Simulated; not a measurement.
Reactions of CH7ClOSSi2, SMILES `CO[SiH2]S[SiH2]Cl`.

Computed with an electronic-structure code on PBE0-D4/def2-TZVP structures; ΔE is electronic, products minus reactants. CCSD(T)/CBS adds triple-zeta CCSD(T) − MP2 to the extrapolated MP2 energy (def2 sets, frozen cores). This one scheme is used for every species. Functionals use def2-TZVPP. For Ge outer-core shells are correlated without core-valence functions, which leaves a few kJ/mol of doubt a bond. Scalar relativity is left out up to krypton. Each species was taken in one conformer, which may not be the lowest.

| reaction | PBE-D4 (kcal/mol) | r2SCAN-D4 (kcal/mol) | PBE0-D4 (kcal/mol) | CCSD/CBS(def2) (kcal/mol) |
| --- | --- | --- | --- | --- |
| `CO[SiH2]S[SiH2]Cl` + `[CH3][GeH3]` → `[CH3][GeH2][SiH2]Cl` + `CO[SiH2]S` | 12.2 | 13.6 | 12.9 | 13.0 |
| `CO[SiH2]S[SiH2]Cl` + `[SiH3]S` → `CO[SiH2]S[SiH3]` + `S[SiH2]Cl` | -1.0 | -1.0 | -0.9 | -1.0 |
| `CO[SiH2]S[SiH2]Cl` + `CO[SiH2]F` → `CO[SiH3]` + `CO[SiH](F)S[SiH2]Cl` | 0.4 | 0.0 | 0.4 | 0.5 |
| `CO[SiH2]S[SiH2]Cl` + `O[SiH](O)[NH][GeH3]` → `O[SiH](O)N[SiH2]Cl` + `CO[SiH2][S][GeH3]` | -10.6 | -11.4 | -11.0 | -11.0 |
| `CO[SiH2]S[SiH2]Cl` + `O=S(=O)(F)F` → `CO[SiH2]S[SiH2]F` + `O=S(=O)(F)Cl` | -4.4 | -3.6 | -2.0 | -2.8 |
| `CO[SiH2]S[SiH2]Cl` + `[GeH3][SiH]1CO1` → `Cl[SiH2][SiH]1CO1` + `CO[SiH2][S][GeH3]` | 8.7 | 9.2 | 8.8 | 9.0 |
| `CO[SiH2]S[SiH2]Cl` + `O[SiH](F)S` → `O[SiH](F)S[SiH2]Cl` + `CO[SiH2]S` | 1.2 | 0.9 | 1.2 | 0.8 |
| `CO[SiH2]S[SiH2]Cl` + `[SiH3]P` → `P[SiH2]Cl` + `CO[SiH2]S[SiH3]` | 0.7 | 0.6 | 0.6 | 0.2 |
| `CO[SiH2]S[SiH2]Cl` + `C=C[NH][GeH3]` → `C=C[N]([GeH3])[SiH2]Cl` + `CO[SiH2]S` | 2.4 | 1.4 | 2.0 | -1.1 |
| `CO[SiH2]S[SiH2]Cl` + `CC(=O)O` → `CC(=O)O[SiH2]Cl` + `CO[SiH2]S` | -0.4 | -3.2 | -1.1 | -4.9 |

Task: Give the CCSD(T)/CBS values in the same order. (An estimate is asked.)

Result: The calculation gave: 13.6, -0.9, 0.6, -10.8, -3.4, 9.3, 1.1, 0.4, -1.0, -4.1 kcal/mol.

Largest T1 diagnostic: 0.016, for `O=S(=O)(F)Cl`.

Wall-clock times of runs on species here (5 to 14 atoms): PBE-D4/def2-TZVPP single point (26 runs), 1.1 to 10 s each on 2 to 4 threads, plus one NVIDIA H100 GPU for 8 of the runs; PBE0-D4/def2-TZVP vibrational analysis (15 runs), 19 s to 3.7 min each on 2 to 4 threads, plus one NVIDIA H100 GPU for one of the runs. They ran on various AMD EPYC, Arm Neoverse and Intel Xeon processors (where recorded). Some hosts and some GPUs were shared, and the program was a development build.
